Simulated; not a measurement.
Consider the substitution at a C–N bond: `NC(N)O` + `N[SiH3]` → `NC(O)N[SiH3]` + NH₃.

Isolated molecules relaxed with PBE0-D4/def2-TZVP; ΔE leaves out vibrations. CBS: MP2 limit from def2 TZ/QZ plus the TZ coupled-cluster correction, frozen cores. This one scheme is used for every species. Functionals use def2-TZVPP. Each species was taken in one conformer, which may not be the lowest.

Is it downhill or uphill in electronic energy at CCSD(T)/CBS, and by how much? (An estimate is asked.)

Computed: Downhill: ΔE = -1.3 kcal/mol.

What do these levels give: B2PLYP, PBE-QIDH, revPBE, RPA@PBE/def2-TZVPP, MP2/def2-QZVPP, HF/CBS(def2)? (An estimate is asked.)

Computed: B2PLYP -0.5, PBE-QIDH -0.9, revPBE -0.2, RPA@PBE/def2-TZVPP -1.7, MP2/def2-QZVPP -1.4, HF/CBS(def2) 0.5 kcal/mol.

Largest T1 diagnostic among the species: 0.011.

The D4 term adds −1.5 kcal/mol with B3LYP and −0.9 kcal/mol with PBE0; it sums over pairs of atoms, weighted by their polarisabilities, and B3LYP, whose exchange is more repulsive, gets the larger term. Leaving LDA and LC-ωPBE aside and taking each functional with its dispersion term where it has one, the values, not all of them listed here, spread over 1.4 kcal/mol, from revPBE-D4 to B2PLYP.

B3LYP here is the variant with VWN-RPA as its local correlation; programs differ in this.

Wall-clock times of runs on species here (4 to 13 atoms): revPBE-D4/def2-TZVPP single point (4 runs), 0.55 to 2.4 s each; PBE0-D4/def2-TZVP vibrational analysis (4 runs), 7.5 s to 3.2 min each. They ran on 2 to 4 threads of various AMD EPYC and Arm Neoverse processors (where recorded). Some hosts were shared with other jobs. The program was a development build.
